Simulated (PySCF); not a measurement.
Species: Ga(OMe2)Et3, C8H21GaO.
Geometry (PBE0-D3(BJ)/def2-SVP, Å), atoms numbered from 1 in this order:
```xyz
31
C8H21GaO angstrom
Ga     0.105   -0.130   -0.559
O      0.037   -0.177    1.642
C      0.921   -1.033    2.329
C     -1.185    0.035    2.308
H      1.849   -1.086    1.746
H      0.493   -2.045    2.432
H      1.143   -0.628    3.331
H     -1.726   -0.916    2.458
H     -1.009    0.511    3.288
H     -1.790    0.703    1.684
C      2.091   -0.003   -0.755
C      2.494    0.471   -2.151
H      2.567   -0.977   -0.542
H      2.480    0.702    0.002
H      3.587    0.566   -2.274
H      2.147   -0.222   -2.936
H      2.060    1.457   -2.388
C     -0.902    1.576   -0.805
C     -0.247    2.784   -0.143
H     -1.952    1.470   -0.478
H     -0.970    1.739   -1.897
H     -0.784    3.729   -0.334
H     -0.184    2.667    0.953
H      0.788    2.925   -0.495
C     -0.796   -1.873   -0.929
C     -2.319   -1.865   -0.843
H     -0.373   -2.643   -0.259
H     -0.479   -2.183   -1.942
H     -2.772   -2.841   -1.092
H     -2.674   -1.603    0.168
H     -2.761   -1.122   -1.526
```

Mayer bond orders were computed from the PBE0/pcSseg-1 (pcSseg-2 on Ga) density (PySCF). Geometry: PBE0-D3(BJ)/def2-SVP, one conformer, isolated molecule. The calculation is non-relativistic, for gallium too.

Task: Rank these bonds by Mayer order, highest first.
A. C11–C12
B. O2–C4
C. Ga1–O2
D. Ga1–C25

Result: A (1.05), D (0.98), B (0.88), C (0.17).

Task: Set the orders of all bonds between heavy atoms beside their lengths and the difference of the Mulliken charges at their ends.

Result: 
```csv
bond,Mayer order,length (Å),q(first) − q(second) (e)
C25–C26,1.057,1.526,-0.279
C11–C12,1.051,1.529,-0.253
C18–C19,1.051,1.526,-0.277
Ga1–C25,0.977,1.997,+1.011
Ga1–C11,0.971,2.000,+0.992
Ga1–C18,0.957,1.996,+1.006
O2–C3,0.878,1.409,-0.570
O2–C4,0.875,1.409,-0.561
Ga1–O2,0.171,2.203,+1.079
```

The Mayer order sums products of elements of PS (density times overlap matrix) between the two atoms' basis functions, so it depends on the basis set.

The PBE0/pcSseg-1 Ga:pcSseg-2 NMR shielding run behind this (31 atoms in its input) took 62 s on 2 threads of Intel Xeon 6975P-C, with a peak memory of 2.4 GiB. The host was shared with other jobs, which can slow a run.
